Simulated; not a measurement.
C20H16MnN4³⁺, that is [Mn(bpy)2]2+ with one electron fewer. The state is a quintet with charge 3. Geometry r2SCAN-D4/def2-SVP; atoms count from 1.

| atom | x (Å) | y (Å) | z (Å) |
| --- | --- | --- | --- |
| Mn1 | 0.0002 | 0.0002 | 0.0000 |
| N2 | 1.5953 | 0.1806 | -1.1669 |
| C3 | 2.7459 | 0.7984 | -0.8121 |
| C4 | 3.8717 | 0.7642 | -1.6294 |
| C5 | 3.8014 | 0.0725 | -2.8439 |
| C6 | 2.6153 | -0.5802 | -3.2001 |
| C7 | 1.5167 | -0.5234 | -2.3430 |
| C8 | 0.2286 | -1.1891 | -2.5685 |
| C9 | -0.1482 | -1.8411 | -3.7423 |
| C10 | -1.4270 | -2.4024 | -3.8385 |
| C11 | -2.3124 | -2.2934 | -2.7603 |
| C12 | -1.8867 | -1.6405 | -1.6075 |
| N13 | -0.6439 | -1.1135 | -1.5111 |
| H14 | 2.7608 | 1.3236 | 0.1486 |
| H15 | 4.7863 | 1.2726 | -1.3115 |
| H16 | 4.6701 | 0.0308 | -3.5088 |
| H17 | 2.5597 | -1.1435 | -4.1346 |
| H18 | 0.5406 | -1.8995 | -4.5884 |
| H19 | -1.7329 | -2.9133 | -4.7572 |
| H20 | -3.3242 | -2.7062 | -2.8057 |
| H21 | -2.5499 | -1.5288 | -0.7435 |
| N22 | -0.0377 | 1.6672 | 1.0763 |
| C23 | 0.3572 | 2.8828 | 0.6315 |
| C24 | 0.1712 | 4.0319 | 1.3942 |
| C25 | -0.4389 | 3.9164 | 2.6483 |
| C26 | -0.8621 | 2.6601 | 3.0981 |
| C27 | -0.6604 | 1.5392 | 2.2932 |
| C28 | -1.0853 | 0.1728 | 2.6183 |
| C29 | -1.6060 | -0.2400 | 3.8444 |
| C30 | -1.9360 | -1.5872 | 4.0342 |
| C31 | -1.7300 | -2.5020 | 2.9955 |
| C32 | -1.2156 | -2.0396 | 1.7880 |
| N33 | -0.9133 | -0.7338 | 1.6017 |
| H34 | 0.8252 | 2.9304 | -0.3572 |
| H35 | 0.5004 | 4.9990 | 1.0039 |
| H36 | -0.5958 | 4.8024 | 3.2718 |
| H37 | -1.3619 | 2.5644 | 4.0649 |
| H38 | -1.7399 | 0.4765 | 4.6582 |
| H39 | -2.3423 | -1.9212 | 4.9943 |
| H40 | -1.9617 | -3.5643 | 3.1132 |
| H41 | -1.0345 | -2.7231 | 0.9520 |

Single mean-field runs in def2-TZVP are fitted with def2-universal-jkfit.

Problem. Estimate the Mulliken populations of the heavy atoms from the PBE0/def2-TZVP orbitals of the program.

Solution. 
```json
{"atom": "Mn1", "charge (e)": "0.52", "spin (α − β)": "4.26", "d electrons": "5.17"}
{"atom": "N2", "charge (e)": "-0.16", "spin (α − β)": "-0.10", "d electrons": "–"}
{"atom": "C3", "charge (e)": "-0.04", "spin (α − β)": "0.02", "d electrons": "–"}
{"atom": "C4", "charge (e)": "-0.09", "spin (α − β)": "-0.01", "d electrons": "–"}
{"atom": "C5", "charge (e)": "-0.05", "spin (α − β)": "0.03", "d electrons": "–"}
{"atom": "C6", "charge (e)": "-0.14", "spin (α − β)": "-0.01", "d electrons": "–"}
{"atom": "C7", "charge (e)": "0.23", "spin (α − β)": "0.01", "d electrons": "–"}
{"atom": "C8", "charge (e)": "0.23", "spin (α − β)": "0.01", "d electrons": "–"}
{"atom": "C9", "charge (e)": "-0.14", "spin (α − β)": "-0.01", "d electrons": "–"}
{"atom": "C10", "charge (e)": "-0.05", "spin (α − β)": "0.03", "d electrons": "–"}
{"atom": "C11", "charge (e)": "-0.09", "spin (α − β)": "-0.01", "d electrons": "–"}
{"atom": "C12", "charge (e)": "-0.04", "spin (α − β)": "0.02", "d electrons": "–"}
{"atom": "N13", "charge (e)": "-0.16", "spin (α − β)": "-0.10", "d electrons": "–"}
{"atom": "N22", "charge (e)": "-0.16", "spin (α − β)": "-0.10", "d electrons": "–"}
{"atom": "C23", "charge (e)": "-0.04", "spin (α − β)": "0.02", "d electrons": "–"}
{"atom": "C24", "charge (e)": "-0.09", "spin (α − β)": "-0.01", "d electrons": "–"}
{"atom": "C25", "charge (e)": "-0.05", "spin (α − β)": "0.03", "d electrons": "–"}
{"atom": "C26", "charge (e)": "-0.14", "spin (α − β)": "-0.01", "d electrons": "–"}
{"atom": "C27", "charge (e)": "0.23", "spin (α − β)": "0.01", "d electrons": "–"}
{"atom": "C28", "charge (e)": "0.23", "spin (α − β)": "0.01", "d electrons": "–"}
{"atom": "C29", "charge (e)": "-0.14", "spin (α − β)": "-0.01", "d electrons": "–"}
{"atom": "C30", "charge (e)": "-0.05", "spin (α − β)": "0.03", "d electrons": "–"}
{"atom": "C31", "charge (e)": "-0.09", "spin (α − β)": "-0.01", "d electrons": "–"}
{"atom": "C32", "charge (e)": "-0.04", "spin (α − β)": "0.02", "d electrons": "–"}
{"atom": "N33", "charge (e)": "-0.16", "spin (α − β)": "-0.10", "d electrons": "–"}
```
Mulliken values depend strongly on the basis.

Problem. Where does the spin sit?

Solution. Summed by element: Mn 4.26, N -0.39, C 0.15, H -0.02, of 4 unpaired in all. Largest on single atoms: Mn1 4.26, N2 -0.10, N22 -0.10.

Problem. And the Mayer bond orders between heavy atoms (over 0.3)?

Solution. Mn1–N2 0.74 (1.98 Å); Mn1–N13 0.74 (1.98 Å); Mn1–N22 0.74 (1.98 Å); Mn1–N33 0.74 (1.98 Å); N2–C3 1.30 (1.35 Å); N2–C7 1.14 (1.37 Å); C3–C4 1.49 (1.39 Å); C4–C5 1.43 (1.40 Å); C5–C6 1.42 (1.40 Å); C6–C7 1.45 (1.39 Å); C7–C8 1.04 (1.47 Å); C8–C9 1.45 (1.39 Å); C8–N13 1.14 (1.37 Å); C9–C10 1.42 (1.40 Å); C10–C11 1.43 (1.40 Å); C11–C12 1.49 (1.39 Å); C12–N13 1.30 (1.35 Å); N22–C23 1.30 (1.35 Å); N22–C27 1.14 (1.37 Å); C23–C24 1.49 (1.39 Å); C24–C25 1.43 (1.40 Å); C25–C26 1.42 (1.40 Å); C26–C27 1.45 (1.39 Å); C27–C28 1.04 (1.47 Å); C28–C29 1.45 (1.39 Å); C28–N33 1.14 (1.37 Å); C29–C30 1.42 (1.40 Å); C30–C31 1.43 (1.40 Å); C31–C32 1.49 (1.39 Å); C32–N33 1.30 (1.35 Å).
